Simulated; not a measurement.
Og, configuration [Rn] 5f14 6d10 7s2 7p4 7d2 (a chosen configuration; the ground configuration is not known). Method: scalar-relativistic Kohn-Sham, HCTH/407, spin-unpolarised, spherical densities, finite nucleus; Fermi nuclear charge, rms radius 6.14 fm (estimated from 0.836 A^(1/3) + 0.57 fm); computed with a radial shooting solver on a logarithmic mesh with Libxc functionals.

Normalised radial functions P(r) = r R(r), r in bohr:

r,6s,5f,7s
0.0004264,0.1361,0.0000,0.0595
0.0006014,0.1599,0.0000,0.0698
0.0008483,0.1842,0.0000,0.0805
0.001197,0.2072,0.0000,0.0905
0.001675,0.2249,0.0000,0.0983
0.002362,0.2325,0.0000,0.1016
0.003332,0.2211,0.0000,0.0966
0.0047,0.1800,0.0001,0.0786
0.00663,0.0985,0.0002,0.0430
0.009352,-0.0266,0.0007,-0.0117
0.01319,-0.1776,0.0023,-0.0777
0.01846,-0.2965,0.0072,-0.1296
0.02604,-0.2936,0.0218,-0.1281
0.03673,-0.0805,0.0618,-0.0347
0.05181,0.2747,0.1580,0.1205
0.07308,0.4326,0.3501,0.1883
0.1031,0.0410,0.6337,0.0149
0.1454,-0.5449,0.8500,-0.2387
0.2035,-0.3148,0.6676,-0.1263
0.287,0.6442,-0.1254,0.2899
0.4049,0.5524,-1.1042,0.1906
0.5711,-0.8132,-1.4420,-0.4079
0.8056,-1.3784,-0.9912,-0.3276
1.136,-0.7423,-0.3911,0.4976
1.603,-0.1671,-0.0841,0.9216
2.243,-0.0154,-0.0092,0.6356
3.164,-0.0004,-0.0004,0.2172
4.463,0.0000,0.0000,0.0349
6.295,0.0000,0.0000,0.0022
8.88,0.0000,0.0000,0.0000
12.53,0.0000,0.0000,0.0000
17.67,0.0000,0.0000,0.0000

6s: eigenvalue -230.86 eV, 5 radial nodes at r = 0.00876, 0.0399, 0.105, 0.229, 0.471 bohr, <r> = 0.801 bohr, 90 % of the charge inside 1.12 bohr. 5f: eigenvalue -164.67 eV, 1 radial node at r = 0.275 bohr, <r> = 0.609 bohr, 90 % of the charge inside 0.905 bohr. 7s: eigenvalue -34.987 eV, 6 radial nodes at r = 0.00876, 0.0398, 0.105, 0.226, 0.453, 0.934 bohr, <r> = 1.76 bohr, 90 % of the charge inside 2.49 bohr.

The calculation behind this took 0.26 s (wall time) on one thread (processor not recorded).
